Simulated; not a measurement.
Isolated molecules relaxed with PBE0-D4/def2-TZVP; ΔE leaves out vibrations. CCSD(T)/CBS is the MP2 limit (def2-TZVPP, def2-QZVPP) plus CCSD(T) − MP2 in def2-TZVPP, frozen cores. Functionals use def2-TZVPP. Elements past krypton have def2 core potentials. For I, In outer-core shells are correlated without core-valence functions, which leaves a few kJ/mol of doubt a bond.

`C#[C][In]([CH3])[I]` + `[Cl][Al]([Cl])[I]` → `[CH3][In]([I])[I]` + `C#[C][Al]([Cl])[Cl]`  (redistribution)

```json
{"level": "ωB97X-V", "ΔE (kJ/mol)": "-38.0"}
{"level": "MP2/CBS(def2)", "ΔE (kJ/mol)": "-40.0"}
```

(1) What does CCSD(T)/CBS give? (Best estimate.)

Largest T1 diagnostic among the species: 0.012.

Results:

(1) The program gave: -40.3 kJ/mol. The listed levels differ from it by 2.3, 0.3 kJ/mol.

Leaving LDA and LC-ωPBE aside and taking each functional with its dispersion term where it has one, the values, not all of them listed here, spread over 12.3 kJ/mol, from BLYP-D4 to PBE-QIDH. LDA lies +3.0 kJ/mol from PBE without D4. At CCSD(T), def2-SVP lies −3.5 kJ/mol from the extrapolated value and def2-TZVPP +6.8 kJ/mol.

CCSD(T)/CBS has its own doubt, a few kJ/mol and more with outer-core shells, so smaller differences from it don't rank the levels.

Wall times of runs on species here (4 to 9 atoms): BLYP-D4/def2-TZVPP single point (4 runs), 1.2 to 2.6 s each; CCSD(T)/def2-TZVPP single point (4 runs), 24 s to 6.4 min each. They ran on 2 to 4 threads of Arm Neoverse V1 or Arm Neoverse V2 (where recorded). Some hosts were shared with other jobs. The program was a development build.
